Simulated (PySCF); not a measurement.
Mean polarisability (bohr³) of eight compounds of closed-shell metals: PBE beside B3LYP, computed with PySCF for isolated molecules in the bases named; differences from unrounded values. The eight are the first of their class met in an unordered collection, after screening for sound electronic states; none was chosen by its value. Each molecule has one DFT geometry for both levels.

```
molecule                                                                                                                                        basis  B3LYP    PBE  difference
------------------------------------------------------------------------------------------------------------------------------------------  ---------  -----  -----  ----------
Ga(H)2(Me)(PH3) (CH₈GaP), SMILES P.[CH3][GaH2] (of its parts, which are bonded in the computed structure), neutral, multiplicity 1          def2-TZVP   74.1   76.6         2.6
BrFGaH₂N, SMILES [Ga]([Br])([NH2])[F]                                                                                                       def2-TZVP   51.9   54.1         2.2
Al(F)3(MeCN) (C2H3AlF3N), SMILES CC#N.[F][Al]([F])[F] (of its parts, which are bonded in the computed structure), neutral, multiplicity 1   def2-TZVP   47.3   50.3         3.1
Ga(F)2(Cl)(NH3) (ClF2GaH3N), SMILES N.[Cl][Ga]([F])[F] (of its parts, which are bonded in the computed structure), neutral, multiplicity 1  def2-TZVP   44.8   47.1         2.2
Al(Me)(SH)2 (CH5AlS2), SMILES [CH3][Al]([SH])[SH]                                                                                           def2-TZVP   77.5   79.9         2.4
AlH7OSi2, SMILES [OH][Al]([SiH3])[SiH3]                                                                                                     def2-TZVP   96.3  100.5         4.2
CH2F3Ga, SMILES F[C](F)(F)[GaH2]                                                                                                            def2-TZVP   41.8   43.7         1.9
Al(All)(Cl)(F) (C₃H₅AlClF), SMILES C=C[CH2][Al]([F])[Cl]                                                                                    def2-TZVP   69.2   71.4         2.2
```

PBE lies below B3LYP in 0 and above it in 8 of the eight; the mean signed difference is 2.6 and the largest 4.2 bohr³.
